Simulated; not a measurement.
Np32+, 61 electrons, occupied as [Kr] 4d10 4f14 5s1. All-electron calculation, non-relativistic Kohn-Sham, PBE, spin-polarised, spherical densities, point nucleus; open shells are filled with parallel spins first (spin-orbit coupling, left out, can overturn this in heavy ions); relativity is left out, which matters for an element this heavy. Program: a radial shooting solver on a logarithmic mesh with Libxc functionals.

Normalised radial functions P(r) = r R(r), r in bohr:

| r | 4p down | 4d up | 5s down |
|---|---|---|---|
| 0.0005383 | 0.0012 | 0.0000 | 0.0453 |
| 0.0007009 | 0.0020 | 0.0000 | 0.0581 |
| 0.0009054 | 0.0033 | 0.0000 | 0.0736 |
| 0.001179 | 0.0055 | 0.0000 | 0.0934 |
| 0.001535 | 0.0092 | 0.0001 | 0.1174 |
| 0.001983 | 0.0151 | 0.0002 | 0.1452 |
| 0.002582 | 0.0248 | 0.0004 | 0.1781 |
| 0.003362 | 0.0406 | 0.0009 | 0.2143 |
| 0.004343 | 0.0646 | 0.0019 | 0.2498 |
| 0.005656 | 0.1030 | 0.0040 | 0.2818 |
| 0.007364 | 0.1609 | 0.0083 | 0.3007 |
| 0.009513 | 0.2419 | 0.0168 | 0.2949 |
| 0.01239 | 0.3563 | 0.0341 | 0.2491 |
| 0.01613 | 0.5010 | 0.0671 | 0.1482 |
| 0.02083 | 0.6558 | 0.1253 | -0.0079 |
| 0.02713 | 0.7904 | 0.2285 | -0.2123 |
| 0.03533 | 0.8254 | 0.3935 | -0.4051 |
| 0.04563 | 0.6700 | 0.6200 | -0.4870 |
| 0.05942 | 0.2408 | 0.8962 | -0.3553 |
| 0.07737 | -0.4146 | 1.1230 | 0.0267 |
| 0.09995 | -1.0141 | 1.1326 | 0.4830 |
| 0.1301 | -1.1559 | 0.7380 | 0.6830 |
| 0.1695 | -0.4882 | -0.1140 | 0.2924 |
| 0.2189 | 0.7256 | -1.1222 | -0.4909 |
| 0.285 | 1.7789 | -1.8351 | -0.9669 |
| 0.3712 | 1.9303 | -1.8301 | -0.4345 |
| 0.4794 | 1.3056 | -1.2555 | 0.7459 |
| 0.6243 | 0.5430 | -0.5664 | 1.5253 |
| 0.8129 | 0.1295 | -0.1554 | 1.2437 |
| 1.05 | 0.0166 | -0.0243 | 0.5323 |
| 1.367 | 0.0008 | -0.0016 | 0.1074 |
| 1.78 | 0.0000 | 0.0000 | 0.0089 |

4p down: eigenvalue -1889.7 eV, 2 radial nodes at r = 0.0659, 0.189 bohr, <r> = 0.354 bohr, 90 % of the charge inside 0.508 bohr. 4d up: eigenvalue -1648.0 eV, 1 radial node at r = 0.164 bohr, <r> = 0.348 bohr, 90 % of the charge inside 0.511 bohr. 5s down (empty): eigenvalue -1024.3 eV, 4 radial nodes at r = 0.0206, 0.0762, 0.187, 0.410 bohr, <r> = 0.660 bohr, 90 % of the charge inside 0.914 bohr.

The calculation behind this took 0.19 s of wall time on one thread (processor not recorded).
